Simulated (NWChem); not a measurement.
AlH12O6 (charge +3); SMILES of its parts O.O.O.O.O.O.[Al+3]

```xyz
19

Al     0.0001     0.0002     0.0000
O      1.2410    -0.6911    -1.3034
H      1.9516    -0.1948    -1.7550
H      1.2816    -1.6070    -1.6423
O     -1.2410     0.6912     1.3034
H     -1.2822     1.6071     1.6421
H     -1.9511     0.1944     1.7553
O     -1.2266     0.4636    -1.4137
H     -1.0930     0.3269    -2.3722
H     -2.1043     0.8812    -1.3112
O     -0.8195    -1.7387     0.1394
H     -0.5687    -2.4543     0.7561
H     -1.5656    -2.0776    -0.3933
O      0.8196     1.7390    -0.1395
H      0.5684     2.4549    -0.7556
H      1.5664     2.0776     0.3927
O      1.2269    -0.4629     1.4137
H      2.1040    -0.8818     1.3113
H      1.0941    -0.3243     2.3720
```
Atoms are numbered in this order, from 1.

Results from NWChem. Pople sets run with spherical d functions. Geometry: optimised at PBE0/def2-SVP. Not confirmed as a minimum by frequencies. Atomic charges in e: unrestrained fits to the electrostatic potential beside Mulliken populations; buried atoms are poorly determined by the fit.

Task: What does the run give for Hartree-Fock/6-31G*? Quantities: ESP Al1; Mulliken Al1; ESP O2; Mulliken O2; ESP O5; Mulliken O5; ESP O8; Mulliken O8; ESP O11; Mulliken O11; relative RMS misfit of the potential (%).

Result: 
| Quantity | Result |
|---|---|
| ESP Al1 | 2.25 |
| Mulliken Al1 | 1.75 |
| ESP O2 | -1.04 |
| Mulliken O2 | -0.96 |
| ESP O5 | -1.03 |
| Mulliken O5 | -0.96 |
| ESP O8 | -1.04 |
| Mulliken O8 | -0.96 |
| ESP O11 | -1.03 |
| Mulliken O11 | -0.96 |
| relative RMS misfit of the potential (%) | 0 |
